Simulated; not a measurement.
The numbers below are computed, except where a source is named.
Species: the uranium ion U47+. Configuration: [Kr] 4d9 (the NIST ground configuration).

Level of theory: Dirac Kohn-Sham, PBE, spin-unpolarised, spherical densities, point nucleus; open shells are shared between the two j in proportion to 2j + 1 (a radial shooting solver on a logarithmic mesh with Libxc functionals).

Energy parts (Ry):
total: -53228.4466
kinetic: 65969.3194
electron-nucleus: -130128.0515
Hartree: 11704.9576
exchange-correlation: -774.6721

Orbitals (lengths in bohr, moments of r in powers of bohr; <r^-3> diverges for s and p1/2; r(max) is where P^2 peaks):
orbital  occ.  eigenvalue (Ry)  <r^-3>    r(max)
1s1/2       2        -8676.199       -  0.008110
2s1/2       2        -1752.455       -   0.04851
2p1/2       2        -1695.155       -   0.03464
2p3/2       4        -1413.678   35330   0.04358
3s1/2       2        -561.3438       -    0.1366
3p1/2       2        -535.8361       -    0.1265
3p3/2       4        -469.8353    8955    0.1439
3d3/2       4        -430.2452    1587    0.1107
3d5/2       6        -416.8332    1223    0.1153
4s1/2       2        -245.9631       -    0.2939
4p1/2       2        -234.5741       -    0.2887
4p3/2       4        -213.9549    2891    0.3177
4d3/2     3.6        -196.3942   506.2    0.3013
4d5/2     5.4        -192.2565   384.1    0.3091

The highest occupied level is 4d5/2 at -2615.8 eV. For comparison, the ionisation energy in NIST's Atomic Spectra Database is 2646 eV (theoretical). In exact Kohn-Sham theory the highest level is minus the ionisation energy; the functional's error, spin-orbit coupling or QED terms that a run lacks, the filling of open shells and the uncertainty of a tabulated value can all part the two. The density falls to 0.001 e/bohr^3 at r = 0.90 bohr.

Beside tabulated values, note that spin-unpolarised runs miss the spin-polarisation part of the exchange energy of open shells.

Time and hardware: the run behind this took 0.1 s of wall time on one thread (processor not recorded).
